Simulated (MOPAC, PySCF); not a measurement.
CH$_{9}$NSi$_{2}$, SMILES `CN[SiH2][SiH3]` (C–N–Si–Si torsion 172°), neutral singlet in the gas phase. 

Cartesian coordinates (Å):
```xyz
13

C     -2.2479    -0.4588     0.0558
N     -0.8138    -0.4775    -0.1482
Si     0.2763     0.4580     0.7986
Si     2.4082     0.2990    -0.1542
H     -2.5667     0.5578     0.2992
H     -2.7736    -0.7508    -0.8576
H     -2.5866    -1.1143     0.8690
H     -0.4758    -1.3516    -0.5187
H     -0.2108     1.8666     0.7912
H      0.3650     0.0629     2.2422
H      3.4210     0.9342     0.7325
H      2.7827    -1.1326    -0.3349
H      2.4566     0.9610    -1.4856
```
Charge 0, spin multiplicity 1.

All levels are single points at this geometry (PBE0-D4/def2-TZVP); Pople sets use spherical d functions. Orbital energies aren't observables, and empty levels follow the basis.

PBE0-D4/def2-TZVP in PySCF gives HOMO (eV) = -6.83.

### Question
Estimate the HOMO (eV) from each of these levels: B3LYP-D3(BJ)/def2-TZVP in PySCF; B3LYP/3-21G in PySCF; B3LYP/6-31G* in PySCF; B3LYP/LANL2DZ in PySCF; M06-2X/6-31G* in PySCF; SVWN5/6-31G* in PySCF; HF/STO-3G in PySCF; AM1 in MOPAC.

### Answer

```csv
level,HOMO (eV)
B3LYP-D3(BJ)/def2-TZVP in PySCF,-6.61
B3LYP/3-21G in PySCF,-5.98
B3LYP/6-31G* in PySCF,-6.31
B3LYP/LANL2DZ in PySCF,-6.13
M06-2X/6-31G* in PySCF,-7.90
SVWN5/6-31G* in PySCF,-5.21
HF/STO-3G in PySCF,-7.44
AM1 in MOPAC,-9.34
```
